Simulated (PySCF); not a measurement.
CBrF2, charge +1, singlet, at a GFN2-xTB geometry (a state made from the parent by changing its charge); CASSCF(8,7)/cc-pVDZ in PySCF.

Starting point, a job that works:

Input for PySCF:
```python
from pyscf import gto, scf, mcscf
import numpy

mol = gto.Mole()
mol.atom = '''
    F    -1.57480410   -0.98439078    0.06968388
    C    -0.84956305    0.04229570    0.00676970
    F    -1.47076806    1.13196515   -0.09687735
    Br    0.92878651   -0.04519839    0.00583209
'''
mol.basis = 'cc-pvdz'
mol.charge = 1
mol.verbose = 4
mol.build()

mf = scf.RHF(mol)
mf.kernel()
mc = mcscf.CASSCF(mf, 7, 8)
mc.fix_spin_(ss=0.0)
mc.kernel()
occ = numpy.linalg.eigvalsh(mc.fcisolver.make_rdm1(mc.ci, mc.ncas, mc.nelecas))[::-1]
ss = mc.fcisolver.spin_square(mc.ci, mc.ncas, mc.nelecas)[0]
print('natural occupations', occ.round(4), ' <S^2>', round(ss, 4))
```

It converges to -2808.83183 Eh.

Edit:
```diff
 mf.kernel()
-mc = mcscf.CASSCF(mf, 7, 8)
+mc = mcscf.CASSCF(mf, 7, 9)
 mc.fix_spin_(ss=0.0)
```

**Question.** What does the program do after this edit?

**Answer.** The active electrons leave an odd number for the core. The run stops with an error: `AssertionError`.

Edit:
```diff
 mc.fix_spin_(ss=0.0)
+mc.max_cycle_macro = 1
 mc.kernel()
```

**Question.** Predict the outcome of the edited job.

**Answer.** max_cycle_macro is too small. The run doesn't converge: `1-step CASSCF not converged,   1 macro ( 21 JK   4 micro) steps`.

Edit:
```diff
 mf.kernel()
-mc = mcscf.CASSCF(mf, 7, 8)
+mc = mcscf.CASSCF(mf, 8, 7)
 mc.fix_spin_(ss=0.0)
```

**Question.** Predict the outcome of the edited job.

**Answer.** The numbers of orbitals and electrons are swapped; PySCF takes orbitals first. The run stops with an error: `AssertionError`.
